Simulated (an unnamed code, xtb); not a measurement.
One start relaxed at several levels (xtb for GFN2-xTB, else the unnamed code in def2-TZVP; the unnamed code runs restricted): C3H10Ge (intended: SMILES C[CH2][GeH2][CH3]), torsions set: C1-C2-Ge3-C4 = -60 deg, H5-C1-C2-Ge3 = 60 deg, C2-Ge3-C4-H12 = 60 deg.

```xyz
14

C      0.2829    -1.0392    -1.4406
C      1.1061    -0.6297    -0.2280
Ge    -0.0520     0.0108     1.2039
C     -1.0692     1.5513     0.5923
H     -0.2945    -0.1658    -1.8098
H     -0.4291    -1.8462    -1.1670
H      0.9497    -1.3963    -2.2538
H      1.6847    -1.5024     0.1412
H      1.8133     0.1782    -0.5106
H     -1.0254    -1.1180     1.6284
H      0.8198     0.4253     2.4162
H     -1.6905     1.2604    -0.2793
H     -0.3706     2.3603     0.2960
H     -1.7249     1.9115     1.4111
```
Charge 0, spin multiplicity 1.

Bonds are judged by distance (1.2 times the sum of covalent radii, 1.32 for bridging hydrogen, 1.5 where pieces are held stiffly; atoms across a flat four-ring of two O, N, S or halogen bridges, and doubly bridged s-block atoms, are not joined).

| level | first stationary point | lowering from it (kcal/mol) | final structure | point group | C–C bonds (Å) | C–Ge bonds (Å) | C–H bonds (Å) | lowest mode (cm⁻¹) | rough cost (core-s, shared machine) |
|---|---|---|---|---|---|---|---|---|---|
| GFN2-xTB | minimum | 0.0 | same bonds | C1 | 1.523 | 1.970 to 1.984 | 1.086 to 1.092 | 59 | - |
| PBE | minimum | 0.0 | same bonds | C1 | 1.531 | 1.973 to 1.981 | 1.098 to 1.101 | 62 | 400 |
| PBE0 | minimum | 0.0 | same bonds | C1 | 1.523 | 1.957 to 1.964 | 1.091 to 1.094 | 64 | 800 |
